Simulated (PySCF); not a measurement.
PySCF input file for Be(Br)(SH) (BeBrHS), SMILES [SH][Be][Br], r2SCAN/def2-TZVPD. Coordinates come from a PBE0-D3(BJ)/def2-TZVP optimisation. The values are those of a single conformer.

```python
import numpy as np
from pyscf import gto, scf, dft, lo
from pyscf.data import radii
from pyscf.prop.polarizability import rks as pol

mol = gto.M(
    atom='''
    Be   -0.02849818   -0.64663189    0.00000000
    Br    0.00221843    1.31105336    0.00000000
    S    -0.07696178   -2.54322445    0.00000000
    H     1.26773618   -2.60874881    0.00000000
    ''',
    basis='def2-TZVPD',
    charge=0,
    spin=0,
    symmetry=True,
    max_memory=1600,
    verbose=4,
)
mf = dft.RKS(mol, xc='r2scan').density_fit(auxbasis='def2-universal-jkfit')
mf.grids.level = 4
mf.conv_tol = 1e-10
mf.max_cycle = 100
mf.kernel()
mf.analyze()

# [left out here: the lines that compute and print the populations, bond orders and multipoles]
```

Output:

```
PySCF version 2.14.0

[INPUT] verbose = 4
[INPUT] num. atoms = 4
[INPUT] num. electrons = 56
[INPUT] charge = 0
[INPUT] spin (= nelec alpha-beta = 2S) = 0
[INPUT] symmetry True subgroup None
[INPUT] Mole.unit = angstrom
[INPUT] Symbol           X                Y                Z      unit          X                Y                Z       unit  Magmom
[INPUT]  1 Be    -0.028498180000  -0.646631890000   0.000000000000 AA   -0.053853755249  -1.221957175510   0.000000000000 Bohr   0.0
[INPUT]  2 Br     0.002218430000   1.311053360000   0.000000000000 AA    0.004192225127   2.477531785091   0.000000000000 Bohr   0.0
[INPUT]  3 S     -0.076961780000  -2.543224450000   0.000000000000 AA   -0.145436686259  -4.805997683798   0.000000000000 Bohr   0.0
[INPUT]  4 H      1.267736180000  -2.608748810000   0.000000000000 AA    2.395674178402  -4.929820778685   0.000000000000 Bohr   0.0

nuclear repulsion = 144.244705739288
point group symmetry = Cs
symmetry origin: [1.01235329e-09 1.01235331e-09 0.00000000e+00]
symmetry axis x: [ 1.00000000e+00 -1.00037767e-09  0.00000000e+00]
symmetry axis y: [1.00037767e-09 1.00000000e+00 0.00000000e+00]
symmetry axis z: [0. 0. 1.]
num. orbitals of irrep A' = 92
num. orbitals of irrep A" = 42
number of shells = 50
number of NR pGTOs = 226
number of NR cGTOs = 134
basis = def2-TZVPD
ecp = {}


[settings echo left out]
init E= -2986.8771898858
HOMO (A") = -0.307558889994343  LUMO (A') = -0.0757140655356778  gap/eV = 6.30882
cycle= 1 E= -2987.74796578561  delta_E= -0.871  |g|= 0.348  |ddm|= 1.93
HOMO (A") = -0.215056740124471  LUMO (A') = -0.0373082910697669  gap/eV = 4.83678
cycle= 2 E= -2987.74648035243  delta_E= 0.00149  |g|= 0.302  |ddm|= 0.57
HOMO (A") = -0.263706067458466  LUMO (A') = -0.0458158364196954  gap/eV = 5.92910
cycle= 3 E= -2987.76587097353  delta_E= -0.0194  |g|= 0.0859  |ddm|= 0.337
HOMO (A") = -0.256904373533613  LUMO (A') = -0.0479572753913367  gap/eV = 5.68574
[...]
MO #30 (A' #23), energy= -0.0271162856565894 occ= 0
MO #31 (A" #8), energy= -0.0222902561673042 occ= 0
MO #32 (A' #24), energy= 0.00808088403374896 occ= 0
MO #33 (A' #25), energy= 0.0339791786713259 occ= 0
MO #34 (A' #26), energy= 0.0438830258473308 occ= 0
MO #35 (A" #9), energy= 0.0481723937685103 occ= 0
MO #36 (A' #27), energy= 0.0551766773148624 occ= 0
MO #37 (A' #28), energy= 0.0687886493157785 occ= 0
MO #38 (A' #29), energy= 0.071718451209674 occ= 0
MO #39 (A" #10), energy= 0.0775383098236659 occ= 0
MO #40 (A' #30), energy= 0.0886900929266649 occ= 0
MO #41 (A' #31), energy= 0.105504827961026 occ= 0
MO #42 (A" #11), energy= 0.107702099261097 occ= 0
MO #43 (A" #12), energy= 0.110266195697855 occ= 0
MO #44 (A' #32), energy= 0.133585387293291 occ= 0
MO #45 (A" #13), energy= 0.15089401388048 occ= 0
MO #46 (A' #33), energy= 0.153756849544608 occ= 0
MO #47 (A' #34), energy= 0.171088380744668 occ= 0
MO #48 (A' #35), energy= 0.177045270371524 occ= 0
MO #49 (A' #36), energy= 0.185968157794034 occ= 0
MO #50 (A" #14), energy= 0.193703370876973 occ= 0
MO #51 (A' #37), energy= 0.203010121705809 occ= 0
MO #52 (A' #38), energy= 0.208251561451092 occ= 0
MO #53 (A" #15), energy= 0.22751557295012 occ= 0
MO #54 (A' #39), energy= 0.268900331870647 occ= 0
MO #55 (A' #40), energy= 0.276050592133084 occ= 0
MO #56 (A' #41), energy= 0.294733322190533 occ= 0
MO #57 (A" #16), energy= 0.30247688103937 occ= 0
MO #58 (A' #42), energy= 0.313713836424597 occ= 0
MO #59 (A' #43), energy= 0.33516256601839 occ= 0
MO #60 (A" #17), energy= 0.337533199419752 occ= 0
MO #61 (A' #44), energy= 0.36312129806436 occ= 0
MO #62 (A" #18), energy= 0.400628707632285 occ= 0
MO #63 (A' #45), energy= 0.410534116126533 occ= 0
MO #64 (A' #46), energy= 0.42217819053041 occ= 0
MO #65 (A" #19), energy= 0.423143132508777 occ= 0
MO #66 (A' #47), energy= 0.425638451438853 occ= 0
MO #67 (A" #20), energy= 0.439160043110341 occ= 0
MO #68 (A' #48), energy= 0.441991060515962 occ= 0
MO #69 (A" #21), energy= 0.465411772582877 occ= 0
MO #70 (A" #22), energy= 0.475376607639996 occ= 0
MO #71 (A' #49), energy= 0.502674701214961 occ= 0
MO #72 (A' #50), energy= 0.517869044701901 occ= 0
MO #73 (A" #23), energy= 0.537621054699995 occ= 0
MO #74 (A' #51), energy= 0.542802123237012 occ= 0
MO #75 (A' #52), energy= 0.546318919173189 occ= 0
MO #76 (A" #24), energy= 0.561804650052874 occ= 0
MO #77 (A' #53), energy= 0.592058746927229 occ= 0
MO #78 (A' #54), energy= 0.614841701953836 occ= 0
MO #79 (A' #55), energy= 0.707475714486048 occ= 0
MO #80 (A' #56), energy= 0.726169365620493 occ= 0
MO #81 (A' #57), energy= 0.798045274768931 occ= 0
MO #82 (A' #58), energy= 0.835854605857033 occ= 0
MO #83 (A" #25), energy= 0.839823876613993 occ= 0
MO #84 (A' #59), energy= 1.01342205251535 occ= 0
MO #85 (A' #60), energy= 1.02730288520109 occ= 0
MO #86 (A' #61), energy= 1.12535785845468 occ= 0
MO #87 (A" #26), energy= 1.43711778368657 occ= 0
MO #88 (A' #62), energy= 1.47155031035708 occ= 0
MO #89 (A" #27), energy= 1.5153487842989 occ= 0
MO #90 (A' #63), energy= 1.51856984688416 occ= 0
MO #91 (A" #28), energy= 1.52469439783926 occ= 0
MO #92 (A' #64), energy= 1.52472053082349 occ= 0
MO #93 (A' #65), energy= 1.53056920944192 occ= 0
MO #94 (A" #29), energy= 1.53071387550794 occ= 0
MO #95 (A" #30), energy= 1.53316148837042 occ= 0
MO #96 (A' #66), energy= 1.55688373715642 occ= 0
MO #97 (A' #67), energy= 1.56566057884282 occ= 0
MO #98 (A' #68), energy= 1.59861921748889 occ= 0
MO #99 (A" #31), energy= 1.60996404324024 occ= 0
MO #100 (A' #69), energy= 1.65686586747654 occ= 0
MO #101 (A" #32), energy= 1.67003994882335 occ= 0
MO #102 (A' #70), energy= 1.6769080123898 occ= 0
MO #103 (A" #33), energy= 1.69650662739384 occ= 0
MO #104 (A' #71), energy= 1.70228177419563 occ= 0
MO #105 (A" #34), energy= 1.70726288753192 occ= 0
MO #106 (A' #72), energy= 1.75345652198401 occ= 0
MO #107 (A" #35), energy= 1.76152598376586 occ= 0
MO #108 (A' #73), energy= 1.84927813046844 occ= 0
MO #109 (A' #74), energy= 1.86428862296864 occ= 0
MO #110 (A" #36), energy= 1.97736430046514 occ= 0
MO #111 (A' #75), energy= 1.99301359300805 occ= 0
MO #112 (A' #76), energy= 2.04643801397052 occ= 0
MO #113 (A" #37), energy= 2.14215491690811 occ= 0
MO #114 (A' #77), energy= 2.15571872246465 occ= 0
MO #115 (A' #78), energy= 2.19045207940717 occ= 0
MO #116 (A" #38), energy= 2.2361760665734 occ= 0
MO #117 (A' #79), energy= 2.28056607243805 occ= 0
MO #118 (A' #80), energy= 2.517948446089 occ= 0
MO #119 (A' #81), energy= 2.78896477069859 occ= 0
MO #120 (A' #82), energy= 3.07747961323494 occ= 0
MO #121 (A" #39), energy= 4.19496792598509 occ= 0
MO #122 (A' #83), energy= 4.19940468541115 occ= 0
MO #123 (A" #40), energy= 4.26062874893492 occ= 0
MO #124 (A' #84), energy= 4.26069662195672 occ= 0
MO #125 (A' #85), energy= 4.28292539059129 occ= 0
MO #126 (A" #41), energy= 5.22902288456175 occ= 0
MO #127 (A' #86), energy= 5.25658461864178 occ= 0
MO #128 (A' #87), energy= 6.39641803920516 occ= 0
MO #129 (A' #88), energy= 7.52011679112653 occ= 0
MO #130 (A' #89), energy= 8.12298738779172 occ= 0
MO #131 (A" #42), energy= 8.97394019611342 occ= 0
MO #132 (A' #90), energy= 9.07070815522931 occ= 0
MO #133 (A' #91), energy= 9.35000967847777 occ= 0
MO #134 (A' #92), energy= 19.1774326286784 occ= 0
 ** Mulliken pop on meta-lowdin orthogonal AOs  **
 ** Mulliken pop  **
pop of  0 Be 1s           1.99983
pop of  0 Be 2s           0.55398
pop of  0 Be 3s           0.00708
pop of  0 Be 4s           0.00023
pop of  0 Be 5s           0.00056
pop of  0 Be 2px          0.02617
pop of  0 Be 2py          0.03128
pop of  0 Be 2pz          0.05223
pop of  0 Be 3px          0.00832
pop of  0 Be 3py          0.02382
pop of  0 Be 3pz          0.00974
pop of  0 Be 4px          0.00006
pop of  0 Be 4py          0.00123
pop of  0 Be 4pz          0.00004
pop of  0 Be 5px          0.00130
pop of  0 Be 5py          0.01580
pop of  0 Be 5pz          0.00197
pop of  0 Be 3dxy         0.00292
pop of  0 Be 3dyz         0.00439
pop of  0 Be 3dz^2        0.00067
pop of  0 Be 3dxz         0.00004
pop of  0 Be 3dx2-y2      0.00140
pop of  1 Br 1s           1.99997
pop of  1 Br 2s           1.99931
pop of  1 Br 3s           1.99899
pop of  1 Br 4s           1.94414
pop of  1 Br 5s           0.00380
pop of  1 Br 6s           0.00195
pop of  1 Br 7s           0.00119
pop of  1 Br 2px          1.99998
pop of  1 Br 2py          1.99998
pop of  1 Br 2pz          1.99998
pop of  1 Br 3px          1.99980
pop of  1 Br 3py          1.99977
pop of  1 Br 3pz          1.99980
pop of  1 Br 4px          1.95195
pop of  1 Br 4py          1.73528
pop of  1 Br 4pz          1.95935
pop of  1 Br 5px          0.00156
pop of  1 Br 5py          0.00121
pop of  1 Br 5pz          0.00223
pop of  1 Br 6px          0.00011
pop of  1 Br 6py          0.00250
pop of  1 Br 6pz          0.00018
pop of  1 Br 7px          0.00031
pop of  1 Br 7py          0.00061
pop of  1 Br 7pz          0.00022
pop of  1 Br 3dxy         1.99986
pop of  1 Br 3dyz         1.99986
pop of  1 Br 3dz^2        1.99987
pop of  1 Br 3dxz         1.99989
pop of  1 Br 3dx2-y2      1.99985
pop of  1 Br 4dxy         0.00694
pop of  1 Br 4dyz         0.00830
pop of  1 Br 4dz^2        0.00380
pop of  1 Br 4dxz         0.00010
pop of  1 Br 4dx2-y2      0.01097
pop of  1 Br 5dxy         0.00273
pop of  1 Br 5dyz         0.00424
pop of  1 Br 5dz^2        0.00013
pop of  1 Br 5dxz         0.00001
pop of  1 Br 5dx2-y2      0.00033
pop of  1 Br 6dxy         0.00060
pop of  1 Br 6dyz         0.00174
pop of  1 Br 6dz^2        0.00044
pop of  1 Br 6dxz         0.00001
pop of  1 Br 6dx2-y2      0.00129
pop of  1 Br 7dxy         0.00003
pop of  1 Br 7dyz         0.00023
pop of  1 Br 7dz^2        0.00018
pop of  1 Br 7dxz         0.00000
pop of  1 Br 7dx2-y2      0.00049
pop of  1 Br 4f-3         0.00164
pop of  1 Br 4f-2         0.00000
pop of  1 Br 4f-1         0.00101
pop of  1 Br 4f+0         0.00035
pop of  1 Br 4f+1         0.00006
pop of  1 Br 4f+2         0.00056
pop of  1 Br 4f+3         0.00077
pop of  2 S 1s            1.99999
pop of  2 S 2s            1.99977
pop of  2 S 3s            1.77671
pop of  2 S 4s            0.00434
pop of  2 S 5s            0.00129
pop of  2 S 6s            0.00087
pop of  2 S 2px           1.99988
pop of  2 S 2py           1.99991
pop of  2 S 2pz           1.99992
pop of  2 S 3px           1.24670
pop of  2 S 3py           1.68534
pop of  2 S 3pz           1.92606
pop of  2 S 4px           0.00638
pop of  2 S 4py           0.00172
pop of  2 S 4pz           0.00468
pop of  2 S 5px           0.00006
pop of  2 S 5py           0.00260
pop of  2 S 5pz           0.00015
pop of  2 S 6px           0.00012
pop of  2 S 6py           0.00033
pop of  2 S 6pz           0.00044
pop of  2 S 7px           0.00004
pop of  2 S 7py           0.00036
pop of  2 S 7pz           0.00006
pop of  2 S 3dxy          0.00585
pop of  2 S 3dyz          0.00985
pop of  2 S 3dz^2         0.00820
pop of  2 S 3dxz          0.00181
pop of  2 S 3dx2-y2       0.02063
pop of  2 S 4dxy          0.00284
pop of  2 S 4dyz          0.00541
pop of  2 S 4dz^2         0.00029
pop of  2 S 4dxz          0.00018
pop of  2 S 4dx2-y2       0.00067
pop of  2 S 5dxy          0.00094
pop of  2 S 5dyz          0.00149
pop of  2 S 5dz^2         0.00086
pop of  2 S 5dxz          0.00000
pop of  2 S 5dx2-y2       0.00202
pop of  2 S 4f-3          0.00087
pop of  2 S 4f-2          0.00000
pop of  2 S 4f-1          0.00124
pop of  2 S 4f+0          0.00095
pop of  2 S 4f+1          0.00047
pop of  2 S 4f+2          0.00022
pop of  2 S 4f+3          0.00021
pop of  3 H 1s            0.86402
pop of  3 H 2s            0.00758
pop of  3 H 3s            0.00121
pop of  3 H 2px           0.00301
pop of  3 H 2py           0.00222
pop of  3 H 2pz           0.00274
pop of  3 H 3px           0.00116
pop of  3 H 3py           0.00130
pop of  3 H 3pz           0.00059
 [note: PySCF takes these on meta-Lowdin orbitals]
 ** Mulliken atomic charges  **
charge of    0Be =      1.25695
charge of    1Br =     -0.65044
charge of    2S =     -0.72269
charge of    3H =      0.11618
Dipole moment(X, Y, Z, Debye):  0.67995, -0.30930,  0.00000
Mulliken charges [ 0.176  -0.109  -0.2755  0.2086] spin [0. 0. 0. 0.]
lowdin charges [-0.3432  0.2223  0.3551 -0.2342] spin [0. 0. 0. 0.]
meta_lowdin charges [ 1.2569 -0.6504 -0.7227  0.1162] spin [0. 0. 0. 0.]
IAO charges [ 1.4369 -0.7358 -0.815   0.1139] spin [0. 0. 0. 0.]
bond order Be1-Br2: Mayer 1.360, Wiberg (Lowdin) 1.947
bond order Be1-S3: Mayer 1.293, Wiberg (Lowdin) 1.591
bond order Br2-S3: Mayer 0.131, Wiberg (Lowdin) 0.246
bond order Be1-H4: Mayer 0.044, Wiberg (Lowdin) 0.247
bond order S3-H4: Mayer 0.877, Wiberg (Lowdin) 1.477
dipole / D [ 0.68   -0.3093  0.    ] traceless quadrupole (Buckingham) / D A [[ 4.9583 -3.5292  0.    ]
 [-3.5292 -4.2244  0.    ]
 [ 0.      0.     -0.7339]]
ESP charges [ 0.359  -0.1983 -0.3094  0.1487]
Isotropic polarizability 58.857284933
Polarizability anisotropy 27.8462780961
```

The calculation finished and met its thresholds.
